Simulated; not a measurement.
Ag(IH)(OH) (C₃H₅AgN₂O). Total charge 0; singlet. Geometry r2SCAN-D4/def2-SVP, basis def2-TZVP.

```json
{"run": "A", "HOMO (eV)": "-6.97", "LUMO (eV)": "0.58"}
{"run": "B", "HOMO (eV)": "-7.95", "LUMO (eV)": "1.35"}
{"run": "C", "HOMO (eV)": "-5.58", "LUMO (eV)": "-0.40"}
{"run": "D", "HOMO (eV)": "-4.97", "LUMO (eV)": "-0.81"}
{"run": "E", "HOMO (eV)": "-4.46", "LUMO (eV)": "-1.15"}
{"run": "F", "HOMO (eV)": "-4.25", "LUMO (eV)": "-1.31"}
```

In the def2 sets Ag takes a core potential; there is no spin–orbit coupling. No other spin state of charge 0 was run.

**Question.** The runs used BHLYP, PBE, PBE0, r2SCAN, r2SCANh, ωB97M-V. Estimate which is which.

**Answer.** A BHLYP (50 % exact exchange); B ωB97M-V (range-separated); C PBE0 (25 % exact exchange); D r2SCANh (10 % exact exchange); E r2SCAN (0 % exact exchange); F PBE (0 % exact exchange). Exact exchange lowers occupied and raises empty levels; among semilocal functionals meta-GGAs tend to open the gap a little, and such runs are hard to tell apart. The gap grows from 2.94 eV (PBE) to 9.30 eV (ωB97M-V).

Time and hardware: 6 timed runs behind this (inputs of 12 atoms) took 2.9 to 11 s of wall time each (median 4.9 s), on 4 threads of Arm Neoverse V2. Among them: r2SCAN-D4/def2-TZVP single point, 5.5 s; wB97M-V/def2-TZVP single point, 11 s. This isn't a like-for-like benchmark. The hosts were shared, so the times are rough. The program was a development build.
